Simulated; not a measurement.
Reaction (redistribution): `[OH][Ga]([Cl])[O][SiH3]` + `[CH3][GeH]([CH3])[CH3]` → `[CH3][GeH]([CH3])[SiH3]` + `C[O][Ga]([OH])[Cl]`

Program: an electronic-structure code. Geometries: PBE0-D4/def2-TZVP. ΔE: electronic, gas phase. CCSD(T)/CBS adds triple-zeta CCSD(T) − MP2 to the extrapolated MP2 energy (def2 sets, frozen cores). DFT in def2-TZVPP. B3LYP here is the variant with VWN-RPA as its local correlation; programs differ in this. For Ga, Ge outer-core shells are correlated without core-valence functions, which leaves a few kJ/mol of doubt a bond. Scalar relativity is left out up to krypton. Each species was taken in one conformer, which may not be the lowest.

CCSD(T)/CBS gives +176.3 kJ/mol.

Another level gave +188.8 kJ/mol. Which?
A. PBE/def2-TZVPP
B. B3LYP-D4/def2-TZVPP
C. PBE0/def2-TZVPP
D. MP2/def2-TZVPP

D. MP2/def2-TZVPP 188.8, PBE0 157.2, PBE 145.7, B3LYP-D4 165.8 kJ/mol.

Largest T1 diagnostic among the species: 0.013.

From PBE to PBE0 (25 % exact exchange), in def2-TZVPP and without D4, ΔE moves by +11.5 kJ/mol.

CCSD(T)/CBS has its own doubt, a few kJ/mol and more with outer-core shells, so smaller differences from it don't rank the levels.

Wall-clock time of a run on species here: PBE0-D4/def2-TZVP vibrational analysis, 2.5 min. It ran on 4 threads of Intel Xeon Platinum 8488C. Shared host; development build.
